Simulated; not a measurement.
Reactions of C2H4BClO (`BC(=O)CCl`).

Isolated molecules relaxed with PBE0-D4/def2-TZVP; ΔE leaves out vibrations. CCSD(T)/CBS is the MP2 limit (def2-TZVPP, def2-QZVPP) plus CCSD(T) − MP2 in def2-TZVPP, frozen cores. This one scheme is used for every species. DFT in def2-TZVPP. For Ga, Se outer-core shells are correlated without core-valence functions, which leaves a few kJ/mol of doubt a bond. Scalar relativity is left out up to krypton. One conformer a species, not always the lowest. Close contacts that the SMILES don't draw, and that count in the energies: Cl···B 2.37 Å in `BC(=O)CCl`.

```json
{"reaction": "`BC(=O)CCl` + HCl → `ClCCl` + `BC=O`", "r2SCAN-D4 (eV)": "0.77", "CCSD/CBS(def2) (eV)": "0.75"}
{"reaction": "`BC(=O)CCl` + H₂ → `BC=O` + `CCl`", "r2SCAN-D4 (eV)": "-0.15", "CCSD/CBS(def2) (eV)": "-0.27"}
{"reaction": "`BC(=O)CCl` + `CC1CC1` → `BC1(C)CC1` + `O=CCCl`", "r2SCAN-D4 (eV)": "-0.12", "CCSD/CBS(def2) (eV)": "-0.25"}
{"reaction": "`BC(=O)CCl` + `[BH2][AlH][OH]` → `B[O][AlH][BH2]` + `O=CCCl`", "r2SCAN-D4 (eV)": "-1.34", "CCSD/CBS(def2) (eV)": "-1.47"}
{"reaction": "`BC(=O)CCl` + `C=CCl` → `BC(=C)Cl` + `O=CCCl`", "r2SCAN-D4 (eV)": "-0.13", "CCSD/CBS(def2) (eV)": "-0.28"}
{"reaction": "`BC(=O)CCl` + `C=C=N` → `BN=C=C` + `O=CCCl`", "r2SCAN-D4 (eV)": "-1.24", "CCSD/CBS(def2) (eV)": "-1.26"}
{"reaction": "`BC(=O)CCl` + `[GaH2][SeH]` → `Cl[CH2][GaH][SeH]` + `BC=O`", "r2SCAN-D4 (eV)": "0.19", "CCSD/CBS(def2) (eV)": "0.10"}
{"reaction": "`BC(=O)CCl` + `O[SiH2]F` → `BO[SiH2]F` + `O=CCCl`", "r2SCAN-D4 (eV)": "-1.21", "CCSD/CBS(def2) (eV)": "-1.39"}
```

Question: Give the CCSD(T)/CBS values in the same order. (Best estimate.)

Answer: the program gave: 0.75, -0.22, -0.23, -1.42, -0.24, -1.23, 0.09, -1.33 eV.

Largest T1 diagnostic: 0.021, for `BC=O`.

Wall times of runs on species here (2 to 14 atoms): PBE0-D4/def2-TZVPP single point (19 runs), 0.05 to 3.6 s each; r2SCAN-D4/def2-TZVPP single point (19 runs), 0.2 to 7.5 s each; PBE0-D4/def2-TZVP relaxation (19 runs), 0.15 to 91 s each; CCSD(T)/def2-TZVPP single point (19 runs), 0.1 s to 8 min each; CCSD(T)/def2-QZVPP single point (6 runs), 0.15 to 54 s each; PBE0-D4/def2-TZVP vibrational analysis (17 runs), 0.15 s to 3.2 min each. They ran on 2 to 4 threads of various Arm Neoverse and Intel Xeon processors (where recorded). Some hosts were shared, and the program was a development build.
